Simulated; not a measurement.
`CC(F)=C(F)F` + `O[SiH2]S` → `CO[SiH2]S` + `FC=C(F)F`  (substitution at a C–C bond)

Calculated with an electronic-structure code (gas phase, PBE0-D4/def2-TZVP geometries, no zero-point term in ΔE). CBS: MP2 limit from def2 TZ/QZ plus the TZ coupled-cluster correction, frozen cores. This one scheme is used for every species. DFT in def2-TZVPP. B3LYP here is the variant with VWN-RPA as its local correlation; programs differ in this. HSE06 is defined as in plane-wave codes. Each species was taken in one conformer, which may not be the lowest.

```csv
level,ΔE (kJ/mol),difference from CCSD(T)/CBS
LDA (SPW92),94.1,6.5
PBE-D4,86.2,-1.4
revPBE-D4,83.7,-3.9
BLYP-D4,78.6,-9.0
r2SCAN-D4,88.5,0.9
B97M-V,86.4,-1.2
PBE0-D4,87.4,-0.2
B3LYP-D4,80.7,-6.9
r2SCANh-D4,88.8,1.2
r2SCAN0-D4,89.1,1.5
HSE06-D4,87.4,-0.2
BHLYP-D4,80.9,-6.7
CAM-B3LYP-D4,82.1,-5.5
ωB97X-V,83.2,-4.4
ωB97M-V,85.8,-1.8
B2PLYP,83.8,-3.8
PBE-QIDH,89.4,1.8
PBE,86.5,-1.1
revPBE,83.5,-4.1
BLYP,78.9,-8.7
r2SCAN,88.7,1.1
r2SCANh,89.0,1.4
r2SCAN0,89.4,1.8
HSE06,87.7,0.1
CAM-B3LYP,82.6,-5.0
LC-ωPBE,87.7,0.1
RPA@PBE/def2-TZVPP,77.5,-10.1
HF/def2-SVP,70.7,-16.9
MP2/def2-SVP,84.7,-2.9
CCSD/def2-SVP,77.6,-10.0
CCSD(T)/def2-SVP,78.1,-9.5
HF/def2-TZVPP,74.7,-12.9
MP2/def2-TZVPP,90.3,2.7
SCS-MP2/def2-TZVPP,84.2,-3.4
CCSD/def2-TZVPP,83.8,-3.8
HF/def2-QZVPP,74.2,-13.4
MP2/def2-QZVPP,91.7,4.1
HF/CBS(def2),74.1,-13.5
MP2/CBS(def2),93.1,5.5
CCSD/CBS(def2),86.6,-1.0
CCSD(T)/CBS,87.6,0
```

Largest T1 diagnostic among the species: 0.013.

At CCSD(T), def2-SVP lies −9.5 kJ/mol from the extrapolated value and def2-TZVPP −2.8 kJ/mol. Leaving LDA and LC-ωPBE aside and taking each functional with its dispersion term where it has one, the values spread over 10.7 kJ/mol, from BLYP-D4 to PBE-QIDH. LDA lies +7.6 kJ/mol from PBE without D4. In def2-TZVPP, CCSD(T) changes the Hartree–Fock value by +10.1 kJ/mol (the triples alone add +0.9 kJ/mol) and MP2 changes it by +15.6 kJ/mol.

CCSD(T)/CBS has its own doubt, a few kJ/mol and more with outer-core shells, so smaller differences from it don't rank the levels.

Wall-clock times of runs on species here (6 to 10 atoms): HSE06-D4/def2-TZVPP single point, 1.6 s on 2 threads; LC-wPBE/def2-TZVPP single point (3 runs), 2.1 to 4 s each on 2 to 4 threads; wB97X-V/def2-TZVPP single point (4 runs), 3.1 to 13 s each on 2 to 4 threads; PBE0-D4/def2-TZVP vibrational analysis (4 runs), 42 s to 1.9 min each on 2 to 4 threads, plus one NVIDIA H100 GPU for one of the runs. They ran on various AMD EPYC and Arm Neoverse processors (where recorded). Some hosts and some GPUs were shared with other jobs. The program was a development build.
